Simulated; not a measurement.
`F[SiH2][CH2][AlH2]` + HCl → `[AlH2][Cl]` + `C[SiH2]F` at 500 K and 1 bar (ligand exchange at the Al–C bond).

Computed with an electronic-structure code on PBE0-D4/def2-TZVP structures; ΔE is electronic, products minus reactants. CCSD(T)/CBS is the MP2 limit (def2-TZVPP, def2-QZVPP) plus CCSD(T) − MP2 in def2-TZVPP, frozen cores. This one scheme is used for every species. Each species was taken in one conformer, which may not be the lowest.

| species | CCSD(T)/CBS energy (Eh) | H − E (kJ/mol) | S (J/(mol·K)) |
| --- | --- | --- | --- |
| `F[SiH2][CH2][AlH2]` | -672.60811 | 203.4 | 415.5 |
| HCl | -460.38127 | 32.5 | 201.9 |
| `[AlH2][Cl]` | -703.04476 | 61.1 | 282.3 |
| `C[SiH2]F` | -430.00374 | 180.6 | 331.4 |

H − E and S are ideal-gas, rigid-rotor, harmonic terms from PBE0-D4/def2-TZVP, for one conformer and one mirror image of each species. 1 Eh = 2625.50 kJ/mol, R = 8.31446 J/(mol·K).

Question: By hand: ΔE, ΔH, ΔS and ΔG.

Answer: ΔE = (-703.04476) + (-430.00374) − (-672.60811) − (-460.38127) = -0.05912 Eh = -155.2 kJ/mol. Δ(H − E) = 61.1 + 180.6 − 203.4 − 32.5 = 5.8, so ΔH = -149.4 kJ/mol. ΔS = 282.3 + 331.4 − 415.5 − 201.9 = -3.7 J/(mol·K). ΔG = -149.4 − 500 × (-3.7)/1000 = -147.6 kJ/mol.

Question: By hand: the equilibrium constant, and the temperature at which ΔG would vanish if ΔH and ΔS stayed fixed.

Answer: log₁₀ K = −ΔG/(RT ln 10) = 15.4. ΔG = 0 at ΔH/ΔS = 40378 K, far beyond where these terms or the molecules hold.

The number of gas molecules stays the same, so ΔS is small and ΔH decides. A doubt of 5 kJ/mol in ΔE shifts log₁₀ K by 0.5 here. Other conformers and mirror images would add mixing entropy, several J/(mol·K) or more a flexible species. Modes under 60 cm⁻¹, often nearly free rotors, make the harmonic entropy too high. These are equilibria of isolated gas molecules and say nothing of rates. Largest T1 diagnostic: 0.011 (customary marks: 0.02 for closed shells, 0.045 for open ones).

Wall-clock times of runs on species here (2 to 10 atoms): PBE0-D4/def2-TZVPP single point (4 runs), 0.2 to 4.3 s each; CCSD(T)/def2-QZVPP single point (2 runs), 0.95 to 4.3 s each; PBE0-D4/def2-TZVP relaxation (4 runs), 0.65 to 46 s each; PBE0-D4/def2-TZVP vibrational analysis (4 runs), 1.5 s to 2.9 min each. They ran on 2 to 4 threads of AMD EPYC 7R13 or Arm Neoverse V1 (where recorded). Some hosts were shared, so the times are rough. The program was a development build.
